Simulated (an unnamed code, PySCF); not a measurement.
H2Cl2FGeN, singlet, geometry from GFN2-xTB. Base run: CASSCF(4,5)/STO-3G run with PySCF.

Input for PySCF:
```python
from pyscf import gto, scf, mcscf
import numpy

mol = gto.Mole()
mol.atom = '''
    N     1.93806127   -0.28757513    0.33649633
    Ge    0.15268217   -0.07710321    0.14048698
    F    -0.44395482   -0.75903348    1.64374429
    Cl   -0.34485662    1.94370685    0.08971545
    Cl   -0.78683411   -1.21317737   -1.37334124
    H     2.25194800   -1.22403085    0.55092481
    H     2.53012907    0.11665923   -0.37404260
'''
mol.basis = 'sto-3g'
mol.verbose = 4
mol.build()

mf = scf.RHF(mol)
mf.kernel()
mc = mcscf.CASSCF(mf, 5, 4)
mc.fix_spin_(ss=0.0)
mc.kernel()
occ = numpy.linalg.eigvalsh(mc.fcisolver.make_rdm1(mc.ci, mc.ncas, mc.nelecas))[::-1]
ss = mc.fcisolver.spin_square(mc.ci, mc.ncas, mc.nelecas)[0]
print('natural occupations', occ.round(4), ' <S^2>', round(ss, 4))
```

Programs used: unnamed code, PySCF; a row that names a program was run with it.

Variants of this job, named by their change:

```json
[
 {"change": "base", "ΔE vs base (kcal/mol)": "0.000", "natural occupations": "1.98 1.96 0.04 0.02 0.00", "<S^2> of the state": "0.00"},
 {"change": "state_average = 2 states", "ΔE vs base (kcal/mol)": "[?]", "natural occupations": "-", "<S^2> of the state": "-"},
 {"change": "fix_spin_ = off", "ΔE vs base (kcal/mol)": "0.000", "natural occupations": "1.98 1.96 0.04 0.02 0.00", "<S^2> of the state": "0.00"},
 {"change": "correction = SC-NEVPT2", "ΔE vs base (kcal/mol)": "-47.97", "natural occupations": "1.98 1.96 0.04 0.02 0.00", "<S^2> of the state": "0.00"},
 {"change": "code = unnamed", "ΔE vs base (kcal/mol)": "0.010", "natural occupations": "-", "<S^2> of the state": "-"},
 {"change": "active space = 2 electrons, 4 orbitals", "ΔE vs base (kcal/mol)": "[?]", "natural occupations": "[?]", "<S^2> of the state": "0.00"},
 {"change": "start = MP2 natural orbitals", "ΔE vs base (kcal/mol)": "0.000", "natural occupations": "1.98 1.96 0.04 0.02 0.00", "<S^2> of the state": "0.00"},
 {"change": "solver = newton", "ΔE vs base (kcal/mol)": "0.000", "natural occupations": "1.98 1.96 0.04 0.02 0.00", "<S^2> of the state": "0.00"},
 {"change": "code = unnamed; correction = SC-NEVPT2, all electrons", "ΔE vs base (kcal/mol)": "-47.99", "natural occupations": "-", "<S^2> of the state": "-"},
 {"change": "active space = 6 electrons, 5 orbitals", "ΔE vs base (kcal/mol)": "[?]", "natural occupations": "[?]", "<S^2> of the state": "0.00"},
 {"change": "orbitals = fixed (CASCI); correction = SC-NEVPT2", "ΔE vs base (kcal/mol)": "-42.74", "natural occupations": "2.00 2.00 0.00 0.00 0.00", "<S^2> of the state": "0.00"}
]
```

Question: Complete the blanks.

Answer: 
- state_average = 2 states, ΔE vs base (kcal/mol): 14.49
- active space = 2 electrons, 4 orbitals, ΔE vs base (kcal/mol): 12.78
- active space = 2 electrons, 4 orbitals, natural occupations: 1.98 0.02 0.00 0.00
- active space = 6 electrons, 5 orbitals, ΔE vs base (kcal/mol): 6.12
- active space = 6 electrons, 5 orbitals, natural occupations: 2.00 1.99 1.98 0.03 0.01

Active orbitals are taken around the Fermi level unless the row says otherwise; CASSCF can end in different local minima, and two programs can end on different orbitals. State-averaged rows give the lowest state.
